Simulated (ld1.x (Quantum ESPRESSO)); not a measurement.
**Transferability test, TM potential for Ra (Z = 88)**

radium, norm-conserving Troullier–Martins (Kleinman–Bylander form), made with ld1.x (Quantum ESPRESSO) 7.5 (PBE, scalar-relativistic). Core [Xe] 4f14 5d10, reference 6s2 6p6 6d0 7s2 7p0. Waves: 6s (bound): rc 1.75 bohr; 6p (bound): rc 3.40 bohr; 6d (bound, empty): rc 4.20 bohr. Local part: the d channel. Core correction: none.

Occupied shells without a wave of their own: 7s. They enter only through the test configuration that unscreens the potential.

Energies are relative to the spin-unpolarised reference configuration 6s2 6p6 6d0 7s2 7p0; without spin polarisation the order of configurations can differ from experiment.

```
valence configuration  charge  ΔE all-electron (eV)  error AE − PS (meV)
  6s2 6p6 6d0 7s1 7p0      +1                 5.445                 -676
  6s2 6p6 6d0 7s0 7p0      +2                15.593                -1937
6s2 6p6 6d0 7s1.5 7p0    +0.5                 2.169                 -282
  6s2 6p5 6d0 7s2 7p0      +1                20.797                 +228
  6s2 6p6 6d1 7s1 7p0       0                 1.981                 -456
  6s1 6p6 6d0 7s2 7p0      +1                39.953                 +558
  6s2 6p6 6d1 7s0 7p0      +1                 7.080                -1296
```

Levels in the configuration 6s2 6p6 6d1 7s1 7p0:

```tsv
level	all-electron (eV)	pseudo (eV)
6s	-34.495	-35.022
6p	-16.175	-16.594
6d	-1.126	-1.290
7s	-3.119	-3.720
```

The 7s level has no wave, so the channel is fitted at the deeper level alone: the likely source of the large errors.

The potential misses its own reference levels by up to 0.5 eV.

Run time: the run behind this needed 2.4 s of wall time on one thread (processor not recorded).
